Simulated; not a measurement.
GaMe2(iBu) (C6H15Ga). Charge 0, multiplicity 1. Geometry PBE-D4/def2-SVP, basis def2-TZVP.

Cartesian coordinates in Å:
```
C 1.466 -1.966 1.339
C 2.287 -0.274 -1.505
C 0.083 1.177 0.766
C -1.361 1.071 0.233
C -2.061 -0.196 0.742
C -1.408 1.142 -1.300
Ga 1.267 -0.343 0.203
H 2.529 -2.110 1.626
H 1.170 -2.869 0.764
H 0.856 -1.923 2.262
H 1.910 -1.060 -2.194
H 3.362 -0.492 -1.335
H 2.199 0.704 -2.020
H 0.544 2.127 0.417
H 0.072 1.213 1.877
H -1.940 1.943 0.619
H -1.565 -1.114 0.352
H -3.123 -0.237 0.422
H -2.036 -0.259 1.850
H -0.883 0.274 -1.759
H -0.915 2.060 -1.680
H -2.451 1.133 -1.678
```

```
run  HOMO (eV)  LUMO (eV)
  A      -5.80      -1.47
  B      -6.02      -1.22
  C      -6.77      -0.91
  D      -6.97      -0.64
  E      -9.62       1.48
```

LC-ωPBE has ω = 0.4 bohr⁻¹. B3LYP takes the VWN-RPA correlation.

Question: The runs used B3LYP, LC-ωPBE, PBE, PBE0, r2SCAN. Estimate which is which.

Answer: A PBE (0 % exact exchange); B r2SCAN (0 % exact exchange); C B3LYP (20 % exact exchange); D PBE0 (25 % exact exchange); E LC-ωPBE (range-separated). Exact exchange lowers occupied and raises empty levels; among semilocal functionals meta-GGAs tend to open the gap a little, and such runs are hard to tell apart. The gap grows from 4.33 eV (PBE) to 11.09 eV (LC-ωPBE).

Cost: 5 timed runs behind this (inputs of 22 atoms) took 6 to 11 s of wall time each (median 8.5 s), on 4 threads of Arm Neoverse V2. Of these: PBE-D4/def2-TZVP single point, 6 s; LC-wPBE/def2-TZVP single point, 6.5 s. Each time covers all that its run computed. The hosts were shared, and the program was a development build.
